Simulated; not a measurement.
Reactions of CH₅AlClFOSi (`C[Si](F)(Cl)[O][AlH2]`).

Gas-phase electronic energies from the program, PBE0-D4/def2-TZVP geometries. CCSD(T)/CBS is the MP2 limit (def2-TZVPP, def2-QZVPP) plus CCSD(T) − MP2 in def2-TZVPP, frozen cores. This one scheme is used for every species, atoms too. DFT in def2-TZVPP. No spin–orbit coupling; open shells (•) take unrestricted orbitals. Spin–orbit coupling would lower the free atoms: a little for Al, C, Cl, F, O, Si. One conformer a species, not always the lowest. Close contacts that the SMILES don't draw, and that count in the energies: S···Al 2.50 Å in `[AlH2][O]CS[SiH3]`; S···Al 2.54 Å in `[AlH2][O]CS`.

```json
{"reaction": "`C[Si](F)(Cl)[O][AlH2]` + NH₃ → `C[Si](N)(F)Cl` + `[OH][AlH2]`", "PBE-D4 (eV)": "0.67", "CCSD(T)/CBS(def2) (eV)": "0.76"}
{"reaction": "`C[Si](F)(Cl)[O][AlH2]` + `OCS[SiH3]` → `[AlH2][O]CS[SiH3]` + `C[Si](O)(F)Cl`", "PBE-D4 (eV)": "-0.08", "CCSD(T)/CBS(def2) (eV)": "0.06"}
{"reaction": "`C[Si](F)(Cl)[O][AlH2]` + `N=C[SiH3]` → `[AlH2]/[N]=C\\[SiH3]` + `C[Si](O)(F)Cl`", "PBE-D4 (eV)": "0.68", "CCSD(T)/CBS(def2) (eV)": "0.88"}
{"reaction": "`C[Si](F)(Cl)[O][AlH2]` + `OCS` → `[AlH2][O]CS` + `C[Si](O)(F)Cl`", "PBE-D4 (eV)": "-0.16", "CCSD(T)/CBS(def2) (eV)": "0.02"}
{"reaction": "`C[Si](F)(Cl)[O][AlH2]` → Al• + C• + Cl• + F• + 5 H• + O• + Si•", "PBE-D4 (eV)": "43.16", "CCSD(T)/CBS(def2) (eV)": "43.26"}
{"reaction": "`C[Si](F)(Cl)[O][AlH2]` + H₂ → `C[SiH](F)Cl` + `[OH][AlH2]`", "PBE-D4 (eV)": "1.18", "CCSD(T)/CBS(def2) (eV)": "1.30"}
{"reaction": "`C[Si](F)(Cl)[O][AlH2]` + H–F → `C[Si](F)(F)Cl` + `[OH][AlH2]`", "PBE-D4 (eV)": "-0.16", "CCSD(T)/CBS(def2) (eV)": "-0.09"}
```

Largest T1 diagnostic: 0.018, for Al•.

Wall-clock times of runs on species here (2 to 12 atoms): PBE-D4/def2-TZVPP single point (15 runs), 0.1 to 3.9 s each on 2 to 4 threads; CCSD(T)/def2-QZVPP single point (4 runs), 0.15 to 30 s each on 2 threads; MP2/def2-QZVPP single point (11 runs), 7.5 to 35 s each on 2 to 4 threads; PBE0-D4/def2-TZVP vibrational analysis (13 runs), 0.15 s to 3.9 min each on 2 to 4 threads. They ran on various AMD EPYC, Arm Neoverse and Intel Xeon processors (where recorded). Some hosts were shared with other jobs. The program was a development build.
